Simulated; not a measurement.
Results at the PBE0-D4/def2-TZVP geometry: size of the dipole moment (ωB97M-V/def2-TZVPP) 1.42 D; HOMO energy (PBE0/def2-TZVPP) -8.10 eV; HOMO–LUMO gap (B3LYP/def2-TZVPP) 6.32 eV.

Each molecule was computed in one conformer, which needn't be the lowest.

(1) Which molecule gave them?
A. `O[Si](O)(O)[O][Sn]([Cl])([Cl])[O][Si](O)(O)O`
B. `F[Si](F)(F)[SnH3]`
C. `Cl[Si](Cl)(Cl)[SnH2][Si](Cl)(Cl)Cl`
D. `C[O][SnH]([NH2])[O]C`

## Answers

(1) C. The others give `F[Si](F)(F)[SnH3]`: 2.05, -8.90, 8.18; `C[O][SnH]([NH2])[O]C`: 1.57, -7.55, 6.57; `O[Si](O)(O)[O][Sn]([Cl])([Cl])[O][Si](O)(O)O`: 3.69, -9.30, 6.14.

B3LYP here is the variant with VWN-RPA as its local correlation; programs differ in this.

Wall times of runs on species here: PBE0-D4/def2-TZVP vibrational analysis (2 runs), 1.9 min each. They ran on 4 threads of AMD EPYC 7R13 or Arm Neoverse V2, plus one NVIDIA H100 GPU for one of the runs. Shared hosts and GPUs; development build.
